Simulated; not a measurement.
Reaction (ligand exchange at the In–C bond): `F[C]1([InH2])C=N1` + `C[SeH]` → `C[Se][InH2]` + `FC1C=N1`

Gas-phase electronic energies from the program, PBE0-D4/def2-TZVP geometries. CBS: MP2 limit from def2 TZ/QZ plus the TZ coupled-cluster correction, frozen cores. DFT in def2-TZVPP. def2 core potentials past Kr. For In, Se outer-core shells are correlated without core-valence functions, which leaves a few kJ/mol of doubt a bond. Scalar relativity is left out up to krypton.

```
             level  ΔE (kcal/mol)  difference from CCSD(T)/CBS
       LDA (SPW92)          -33.9                         -0.1
         r2SCAN-D4          -33.9                         -0.1
        r2SCANh-D4          -34.5                         -0.7
        r2SCAN0-D4          -35.2                         -1.4
           ωB97M-V          -32.6                          1.2
            revPBE          -32.4                          1.4
              PBE0          -34.5                         -0.7
             BHLYP          -35.1                         -1.3
           LC-ωPBE          -32.4                          1.4
  CCSD(T)/def2-SVP          -32.9                          0.9
     HF/def2-TZVPP          -36.7                         -2.9
    MP2/def2-TZVPP          -33.3                          0.5
    MP2/def2-QZVPP          -34.0                         -0.2
SCS-MP2/def2-QZVPP          -33.2                          0.6
     MP2/CBS(def2)          -34.6                         -0.8
    CCSD/CBS(def2)          -34.3                         -0.5
       CCSD(T)/CBS          -33.8                            0
```

(1) What do rigid-rotor, harmonic-oscillator terms from PBE0-D4/def2-TZVP frequencies (298.15 K, 1 bar) make of the CCSD(T)/CBS value? (Estimate.)

Largest T1 diagnostic among the species: 0.014.

Answers

(1) Computed: ΔZPE = +3.2 kcal/mol, ΔH = -31.0 kcal/mol, ΔS = -1 J/(mol·K), ΔG = -30.9 kcal/mol.

At CCSD(T), def2-SVP lies +0.9 kcal/mol from the extrapolated value and def2-TZVPP +1.3 kcal/mol. From PBE to PBE0 (25 % exact exchange), in def2-TZVPP and without D4, ΔE moves by −1.5 kcal/mol. Leaving LDA and LC-ωPBE aside and taking each functional with its dispersion term where it has one, the values, not all of them listed here, spread over 3.5 kcal/mol, from BHLYP-D4 to BLYP-D4. LDA lies −0.8 kcal/mol from PBE without D4.

CCSD(T)/CBS has its own doubt, a few kJ/mol and more with outer-core shells, so smaller differences from it don't rank the levels.

Wall-clock times of runs on species here (6 to 8 atoms): BLYP-D4/def2-TZVPP single point (4 runs), 1.2 to 11 s each; LC-wPBE/def2-TZVPP single point (3 runs), 1.5 to 12 s each; r2SCAN0-D4/def2-TZVPP single point (4 runs), 2.7 to 20 s each; B97M-V/def2-TZVPP single point (4 runs), 4.7 to 33 s each; MP2/def2-QZVPP single point (4 runs), 8.5 to 56 s each; PBE0-D4/def2-TZVP vibrational analysis (4 runs), 43 s to 7.5 min each. They ran on 2 to 4 threads of various AMD EPYC and Arm Neoverse processors (where recorded). Some hosts were shared, so the times are rough. The program was a development build.
